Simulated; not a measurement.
Pulling on the Ga1–F4 bond in FGaH4O (SMILES O.[F][GaH2]) (multiplicity 1 held, fragments rigid). Energies count from the point at 1.816 Å.
Geometry at that point (charge 0, multiplicity 1):
```xyz
7

Ga     0.35456    -0.41926    -0.04570
H      0.62778    -1.19265     1.27827
H      1.26664    -0.18702    -1.29555
F     -1.41405    -0.28321    -0.43271
O      0.03842     1.62799     0.61154
H     -0.90847     1.59972     0.38588
H      0.44161     2.30195     0.05002
```

```json
[
 {"level": "R-HF/cc-pVDZ", "energy at R = 5.810 Å (kcal/mol)": "184.98", "cost": "-"},
 {"level": "U-HF/cc-pVDZ", "energy at R = 5.810 Å (kcal/mol)": "103.54", "cost": "-"},
 {"level": "R-MP2/cc-pVDZ", "energy at R = 5.810 Å (kcal/mol)": "183.70", "cost": "-"},
 {"level": "U-MP2/cc-pVDZ", "energy at R = 5.810 Å (kcal/mol)": "141.78", "cost": "-"},
 {"level": "R-SCS-MP2/cc-pVDZ", "energy at R = 5.810 Å (kcal/mol)": "182.00", "cost": "-"},
 {"level": "U-SCS-MP2/cc-pVDZ", "energy at R = 5.810 Å (kcal/mol)": "138.86", "cost": "-"},
 {"level": "U-CCSD/cc-pVDZ", "energy at R = 5.810 Å (kcal/mol)": "133.77", "cost": "-"},
 {"level": "U-CCSD(T)/cc-pVDZ", "energy at R = 5.810 Å (kcal/mol)": "134.92", "cost": "-"},
 {"level": "CASSCF(6,4)/cc-pVDZ", "energy at R = 5.810 Å (kcal/mol)": "117.60", "cost": "-"},
 {"level": "SC-NEVPT2 on CASSCF(6,4)/cc-pVDZ", "energy at R = 5.810 Å (kcal/mol)": "136.81", "cost": "×2"},
 {"level": "FIC-NEVPT4(SD) on CASSCF(6,4)/cc-pVDZ", "energy at R = 5.810 Å (kcal/mol)": "136.67", "cost": "×1"},
 {"level": "FIC-MRCISD on CASSCF(6,4)/cc-pVDZ", "energy at R = 5.810 Å (kcal/mol)": "132.16", "cost": "-"},
 {"level": "FIC-MRCISD+Q on CASSCF(6,4)/cc-pVDZ", "energy at R = 5.810 Å (kcal/mol)": "134.28", "cost": "×1"}
]
```

The rows run from 103.54 (U-HF/cc-pVDZ) to 184.98 kcal/mol (R-HF/cc-pVDZ). In cc-pVDZ the value moves U-HF 103.54, U-MP2 141.78, U-CCSD 133.77, U-CCSD(T) 134.92, a shift of 31.37 from U-HF to U-CCSD(T).

Restricted levels (R-, RO-) in cc, def2 and unpolarised 6-31G sets keep to the state of the molecule at rest. U- levels take the lowest unrestricted solution at each point, which mixes spins at long bonds. Active spaces are followed from a long bond inwards. Levels need not reach the same state.

Cores are frozen in the correlated methods. Filled d and f shells under p-block atoms count as core.

Doubts at one or more of the structures used: a restricted determinant that unrestricted orbitals would lower (R-HF/cc-pVDZ, R-MP2/cc-pVDZ, R-SCS-MP2/cc-pVDZ); a spin-contaminated determinant (U-HF/cc-pVDZ, U-MP2/cc-pVDZ, U-SCS-MP2/cc-pVDZ, U-CCSD/cc-pVDZ, U-CCSD(T)/cc-pVDZ); active orbitals that take no part (CASSCF(6,4)/cc-pVDZ, SC-NEVPT2 on CASSCF(6,4)/cc-pVDZ, FIC-NEVPT4(SD) on CASSCF(6,4)/cc-pVDZ, FIC-MRCISD on CASSCF(6,4)/cc-pVDZ, FIC-MRCISD+Q on CASSCF(6,4)/cc-pVDZ).

Codes used: unnamed code (Gaussian basis) for Hartree–Fock, density functionals and correlated methods.

Costs are rough ratios of core time to FIC-NEVPT4(SD) on CASSCF(6,4)/cc-pVDZ (about 8 s over the structures, on one shared machine); a dash marks a level with no comparable run of its own.

The program is a code for electronic structure.
